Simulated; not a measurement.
Coulomb parameter of the 5f shell of the mendelevium ion Md3+ in the model configuration [Rn] 5f11 7s1, as a second difference U = [E(n + 0.5) + E(n - 0.5) - 2 E(n)] / (0.5)^2 with all orbitals relaxed. "Bare": the charge of the atom changes with n. "Screened": the 7s shell takes up the change at fixed total charge, which measures U(5f,5f) + U(7s,7s) - 2 U(5f,7s). Calculated with a radial shooting solver on a logarithmic mesh with Libxc functionals: scalar-relativistic Kohn-Sham, r2SCAN, spin-unpolarised, spherical densities, finite nucleus; meta-GGA in the generalised Kohn-Sham scheme; Fermi nuclear charge, rms radius 5.89 fm (estimated from 0.836 A^(1/3) + 0.57 fm).

| case | configuration | E - E(n) (eV) |
|---|---|---|
| start | [Rn] 5f11 7s1 | 0.000 |
| bare +0.5 | [Rn] 5f11.5 7s1 | -19.511 |
| bare -0.5 | [Rn] 5f10.5 7s1 | 23.737 |
| screened +0.5 | [Rn] 5f11.5 7s0.5 | -7.741 |
| screened -0.5 | [Rn] 5f10.5 7s1.5 | 8.940 |

U(bare) = 16.904 eV, U(screened by 7s) = 4.795 eV, against the Slater integral F0(5f,5f) = 24.723 eV with frozen orbitals.

Timing: 5 timed runs behind this needed 0.17 to 0.21 s of wall time each (median 0.2 s), on one thread (processor not recorded).
